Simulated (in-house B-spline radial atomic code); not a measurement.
The outermost shell (largest non-relativistic mean radius) with and without relativity; Dirac values are averaged over j. Computed with a radial B-spline atomic code at the basis-set limit: non-relativistic Hartree-Fock and Dirac-Hartree-Fock, averages of the configuration (point nuclei without relativity, finite nuclei with it).

For ions that NIST doesn't list, the configuration is carried over from the isoelectronic series.

```
 ion      configuration  outermost shell  radius non-relativistic (bohr)  radius Dirac (bohr)  radius change (%)  level non-relativistic (eV)  level Dirac (eV)  spin-orbit splitting (eV)
Se4+      [Ar] 3d10 4s2               4s                          1.6448                1.621             -1.448                      -64.852           -65.824                          -
Rh4+           [Kr] 4d5                ?                               ?                    ?                  ?                            ?                 ?                          ?
Pd4+           [Kr] 4d6               4d                          1.2395               1.2478            0.67124                      -66.000           -65.234                     0.6252
Cd4+           [Kr] 4d8               4d                          1.1412               1.1484            0.62837                      -72.143           -71.288                    0.86323
Sb4+      [Kr] 4d10 5s1               5s                          2.0635               1.9941            -3.3615                      -51.690           -53.587                          -
Tm4+          [Xe] 4f11               5p                          1.4125               1.3697            -3.0322                      -77.686           -80.051                     7.1703
No4+          [Rn] 5f12                ?                               ?                    ?                  ?                            ?                 ?                          ?
Fl4+  [Rn] 5f14 6d9 7s1               7s                             2.5               1.9739            -21.045                      -43.087           -57.021                          -
```

**Question.** Fill in the row of Rh4+.

**Answer.** outermost shell: 4d; radius non-relativistic (bohr): 1.2962; radius Dirac (bohr): 1.3052; radius change (%): 0.69613; level non-relativistic (eV): -62.916; level Dirac (eV): -62.191; spin-orbit splitting (eV): 0.52466.

**Question.** Fill in the row of No4+.

**Answer.** outermost shell: 6p; radius non-relativistic (bohr): 1.5681; radius Dirac (bohr): 1.4502; radius change (%): -7.5185; level non-relativistic (eV): -71.535; level Dirac (eV): -78.809; spin-orbit splitting (eV): 20.754.

Cost: 16 timed runs behind this took 0.04 to 2.3 s of wall time each (median 0.58 s), on one thread (processor not recorded).
